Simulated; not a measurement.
Program: an electronic-structure code. Geometries: PBE0-D4/def2-TZVP. ΔE: electronic, gas phase. CCSD(T)/CBS adds triple-zeta CCSD(T) − MP2 to the extrapolated MP2 energy (def2 sets, frozen cores). Functionals use def2-TZVPP. B3LYP here is the variant with VWN-RPA as its local correlation; programs differ in this. def2 core potentials past Kr. For Cd, Ga outer-core shells are correlated without core-valence functions, which leaves a few kJ/mol of doubt a bond. Scalar relativity is left out up to krypton. One conformer a species, not always the lowest.

Consider the redistribution: `C[N](C)[Cd][SH]` + `[NH2][Ga]([NH2])[F]` → `[F][Cd][SH]` + `C[N](C)[Ga]([NH2])[NH2]`.

| level | ΔE (kJ/mol) | difference from CCSD(T)/CBS |
| --- | --- | --- |
| r2SCAN-D4 | 4.8 | 7.9 |
| PBE0-D4 | 3.0 | 6.1 |
| ωB97X-V | 1.7 | 4.8 |
| ωB97M-V | 2.8 | 5.9 |
| B2PLYP | 9.6 | 12.7 |
| PBE | 7.4 | 10.5 |
| PBE0 | 6.3 | 9.4 |
| B3LYP | 7.0 | 10.1 |
| HF/def2-TZVPP | 1.1 | 4.2 |
| MP2/def2-TZVPP | 17.0 | 20.1 |
| SCS-MP2/def2-TZVPP | 13.5 | 16.6 |
| CCSD/def2-TZVPP | 7.4 | 10.5 |
| CCSD(T)/def2-TZVPP | 9.5 | 12.6 |
| MP2/def2-QZVPP | 9.0 | 12.1 |
| HF/CBS(def2) | -1.7 | 1.4 |
| MP2/CBS(def2) | 4.5 | 7.6 |
| CCSD(T)/CBS | -3.1 | 0 |

Largest T1 diagnostic among the species: 0.016.

The D4 term adds −5.6 kJ/mol with B3LYP and −3.3 kJ/mol with PBE0; it sums over pairs of atoms, weighted by their polarisabilities, and B3LYP, whose exchange is more repulsive, gets the larger term. In def2-TZVPP, CCSD(T) changes the Hartree–Fock value by +8.4 kJ/mol (the triples alone add +2.1 kJ/mol) and MP2 changes it by +15.9 kJ/mol.

CCSD(T)/CBS has its own doubt, a few kJ/mol and more with outer-core shells, so smaller differences from it don't rank the levels.

Wall-clock times of runs on species here (4 to 16 atoms): PBE0-D4/def2-TZVPP single point (4 runs), 1 to 24 s each on 2 to 4 threads, plus one NVIDIA H100 GPU for 2 of the runs; PBE0-D4/def2-TZVP vibrational analysis (3 runs), 13 s to 4.1 min each on 2 to 4 threads, plus one NVIDIA H100 GPU for one of the runs. They ran on various AMD EPYC, Arm Neoverse and Intel Xeon processors (where recorded). Some hosts and some GPUs were shared, so the times are rough. The program was a development build.
